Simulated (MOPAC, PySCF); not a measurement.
[Zr(N(CH3)2)(Br)3], neutral singlet in the gas phase. 

Z-matrix (Å, degrees):
```
N
C 1 1.4507
H 2 1.1072 1 110.53
H 2 1.1145 3 108.16 1 -121.86
H 2 1.1146 3 108.16 4 -116.27
C 1 1.4563 2 115.08 3 -179.83
H 6 1.1141 1 111.55 2 60.95
H 6 1.1141 7 108.86 1 123.55
H 6 1.1144 7 106.84 8 115.09
Zr 1 1.9968 2 132.81 3 0.51
Br 10 2.5062 1 107.85 2 -0.51
Br 10 2.5190 1 106.47 2 120.76
Br 10 2.5193 1 106.59 2 -121.88
```
Charge 0, multiplicity 1.

All levels are single points at this geometry (PBE-D3(BJ)/def2-SVP); Pople sets use spherical d functions. Orbital energies aren't observables, and empty levels follow the basis.

HF/6-31G* (LANL2DZ on Zr) in PySCF gives gap (eV) = 11.08.

Q: Estimate the gap (eV) from each of these levels: B3LYP-D3(BJ)/def2-TZVP in PySCF; PBE-D3(BJ)/def2-TZVP in PySCF; TPSSh-D3(BJ)/def2-TZVP in PySCF; B3LYP/6-311+G** (LANL2DZ on Br, Zr) in PySCF; B3LYP/6-31G* (LANL2DZ on Zr) in PySCF; B3LYP/LANL2DZ in PySCF; BP86/6-31G* (LANL2DZ on Zr) in PySCF; M06-2X/6-31G* (LANL2DZ on Zr) in PySCF; PBE/6-31G* (LANL2DZ on Zr) in PySCF; SVWN5/6-31G* (LANL2DZ on Zr) in PySCF; PM6 in MOPAC; PM7 in MOPAC.

A: 
| level | gap (eV) |
|---|---|
| B3LYP-D3(BJ)/def2-TZVP in PySCF | 4.70 |
| PBE-D3(BJ)/def2-TZVP in PySCF | 3.09 |
| TPSSh-D3(BJ)/def2-TZVP in PySCF | 4.05 |
| B3LYP/6-311+G** (LANL2DZ on Br, Zr) in PySCF | 4.45 |
| B3LYP/6-31G* (LANL2DZ on Zr) in PySCF | 4.45 |
| B3LYP/LANL2DZ in PySCF | 4.41 |
| BP86/6-31G* (LANL2DZ on Zr) in PySCF | 2.89 |
| M06-2X/6-31G* (LANL2DZ on Zr) in PySCF | 6.84 |
| PBE/6-31G* (LANL2DZ on Zr) in PySCF | 2.90 |
| SVWN5/6-31G* (LANL2DZ on Zr) in PySCF | 2.84 |
| PM6 in MOPAC | 6.73 |
| PM7 in MOPAC | 9.63 |
